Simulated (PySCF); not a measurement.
V(CH3)3: V(III) (d2), charge 0. The structure is a PBE0-D3(BJ)/def2-TZVP geometry optimised for multiplicity 3; coordination trigonal planar, point group Cs, metal–donor distances 2.04 Å.

```
13

V     0.0000    0.0000    0.0000
C    -1.0218    1.7698   -0.1305
H    -0.4450    2.5478   -0.6411
H    -1.9840    1.6592   -0.6411
H    -1.2231    2.1184    0.8944
C     2.0376   -0.0454   -0.1301
H     2.3389   -0.3577   -1.1389
H     2.4481    0.9559    0.0493
H     2.4897   -0.7349    0.5916
C    -0.9795   -1.7873   -0.1301
H    -0.8596   -2.2044   -1.1389
H    -0.6084   -2.5237    0.5916
H    -2.0519   -1.6422    0.0493
```

Method (PySCF 2.14, density fitting): CASSCF(2,5) with orbitals averaged over the states of highest spin, strongly contracted NEVPT2 on the averaged canonical orbitals; basis x2c-TZVPall on the metal, x2c-SVPall elsewhere; spin-free X2C; gas phase; spin-orbit coupling by state interaction with the mean-field operator over all roots.

(1) What is the ground state?

(2) Where do the spin-allowed transitions within the shell lie?

(3) Which is the lowest state of another spin?

(4) Give the fitted ligand-field and repulsion parameters.

(5) What are the magnetic parameters?

An active orbital has only 0.75 squared overlap with the free ion's shell, so the metal shell alone is a small active space here. NEVPT2 on the d shell alone tends to put d–d bands too high for such charged or covalently bound ions.

The job took 5.6 s on one thread of Arm Neoverse V2 (shared host), with 135 basis functions, launched as `OMP_NUM_THREADS=1 python lf_run.py task.json out`.

Results:

(1) 3A'' (S = 1, orbital degeneracy 1), orbital occupations from the lowest 0.1 1.0 0.9 0.0 0.0, by NEVPT2.

(2) By NEVPT2, the lowest six: 3A'' at 949 cm⁻¹; 3A' at 1579 cm⁻¹; 3A' at 12641 cm⁻¹ (791 nm); 3A'' at 13936 cm⁻¹ (718 nm); 3A'' at 15279 cm⁻¹ (654 nm); 3A' at 15620 cm⁻¹ (640 nm). The strongest, at 15279 cm⁻¹, has f = 1.7e-03.

(3) 1A' at 8984 cm⁻¹ by NEVPT2; CASSCF alone puts it at 11870 cm⁻¹ above the same ground state.

(4) At CASSCF level (the NEVPT2 levels don't fit a ligand-field model well): orbital energies 0, 1730, 2319, 16278, 17412 cm⁻¹; B = 819 cm⁻¹; C = 3397 cm⁻¹; B over its free-ion value at the same level 0.754; the fit misses the states by 515 cm⁻¹ rms, so splittings below that are unsure; ζ = 160 cm⁻¹ (free ion 209).

(5) The ground multiplet can be fitted only roughly by a spin Hamiltonian with S = 1, g = 1.281, 1.521, 1.972, D = 29.73 cm⁻¹, E/|D| = 0.22 (spin-orbit part alone); the lowest levels hold 97 % of the spin-free ground state. μeff is 2.75 μB at 300 K and 1.40 μB at 10 K; the spin-only value is 2.83 μB.
